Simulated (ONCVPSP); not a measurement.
**Pseudopotential generation for tin: ONCV, PBE, fully relativistic.**

ONCVPSP 4.0.1 input, shortened (lines: element, Z, core and valence counts, functional; n l f; lmax; l rc ep ncon nbas qcut; lloc lpopt rc5 dvloc0; l nproj debl; icmod fcfact rcfact), PBE, fully relativistic:

```
  Sn 50.00    9    2        4      upf
    1    0    2.00
    2    0    2.00
    2    1    6.00
    3    0    2.00
    3    1    6.00
    3    2   10.00
    4    0    2.00
    4    1    6.00
    4    2   10.00
    5    0    1.50
    5    1    2.50
    1
    0    1.60    0.00    4    8    4.60
    1    2.70    0.00    4    7    3.60
    4    5    1.45    1.00
    0    2    0.60
    1    2    3.40
    3    3.25    1.20
```

Open shells are filled in proportion to 2j + 1.

All-electron outer shells of the reference configuration (PBE, scalar-relativistic, ld1.x):

| shell | level (eV) | outermost node (bohr) | outermost maximum (bohr) |
| --- | --- | --- | --- |
| 4p | -90.48 | 0.41 | 0.79 |
| 4d | -26.59 | 0.39 | 0.88 |
| 5s | -10.99 | 0.98 | 2.01 |
| 5p | -4.01 | 1.09 | 2.52 |

(1) Does the generator finish with these settings?

Answers

(1) No. ONCVPSP 4.0.1 stopped with "optimize: ERROR ps0norm > uunorm, code will stop": the continuity conditions at rc already need more norm inside rc than the all-electron wave has, so norm conservation cannot be met. It happened in the s channel.

Time and hardware: the ONCVPSP run behind this lasted 0.32 s of wall time on one thread (processor not recorded).
